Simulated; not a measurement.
`C[O][Al]([CH3])[F]` + HBr → `C[O][Al]([F])[Br]` + CH₄ at 700 K and 1 bar (ligand exchange at the Al–C bond).

Computed with an electronic-structure code on PBE0-D4/def2-TZVP structures; ΔE is electronic, products minus reactants. CCSD(T)/CBS adds triple-zeta CCSD(T) − MP2 to the extrapolated MP2 energy (def2 sets, frozen cores). This one scheme is used for every species. For Br outer-core shells are correlated without core-valence functions, which leaves a few kJ/mol of doubt a bond. Scalar relativity is left out up to krypton. Each species was taken in one conformer, which may not be the lowest.

| species | CCSD(T)/CBS energy (Eh) | H − E (kJ/mol) | S (J/(mol·K)) |
| --- | --- | --- | --- |
| `C[O][Al]([CH3])[F]` | -496.83409 | 292.5 | 494.3 |
| HBr | -2573.91920 | 36.5 | 223.7 |
| `C[O][Al]([F])[Br]` | -3030.35080 | 189.3 | 465.5 |
| CH₄ | -40.46206 | 145.9 | 224.0 |

H − E and S are ideal-gas, rigid-rotor, harmonic terms from PBE0-D4/def2-TZVP, for one conformer and one mirror image of each species. 1 Eh = 2625.50 kJ/mol, R = 8.31446 J/(mol·K).

**Question.** By hand: ΔE, ΔH, ΔS and ΔG.

**Answer.** ΔE = (-3030.35080) + (-40.46206) − (-496.83409) − (-2573.91920) = -0.05957 Eh = -156.4 kJ/mol. Δ(H − E) = 189.3 + 145.9 − 292.5 − 36.5 = 6.2, so ΔH = -150.2 kJ/mol. ΔS = 465.5 + 224.0 − 494.3 − 223.7 = -28.5 J/(mol·K). ΔG = -150.2 − 700 × (-28.5)/1000 = -130.2 kJ/mol.

**Question.** By hand: the equilibrium constant, and the temperature at which ΔG would vanish if ΔH and ΔS stayed fixed.

**Answer.** log₁₀ K = −ΔG/(RT ln 10) = 9.7. ΔG = 0 at ΔH/ΔS = 5270 K, far beyond where these terms or the molecules hold.

ΔH outweighs TΔS. A doubt of 5 kJ/mol in ΔE shifts log₁₀ K by 0.4 here. Other conformers and mirror images would add mixing entropy, several J/(mol·K) or more a flexible species. Modes under 60 cm⁻¹, often nearly free rotors, make the harmonic entropy too high. These are equilibria of isolated gas molecules and say nothing of rates. Largest T1 diagnostic: 0.012 (customary marks: 0.02 for closed shells, 0.045 for open ones).

Wall-clock times of runs on species here (2 to 11 atoms): PBE0-D4/def2-TZVP relaxation (4 runs), 0.85 to 46 s each; PBE0-D4/def2-TZVP vibrational analysis (4 runs), 1.7 s to 2.2 min each. They ran on 2 to 4 threads of AMD EPYC 7R13 or Arm Neoverse V2 (where recorded). Some hosts were shared with other jobs. The program was a development build.
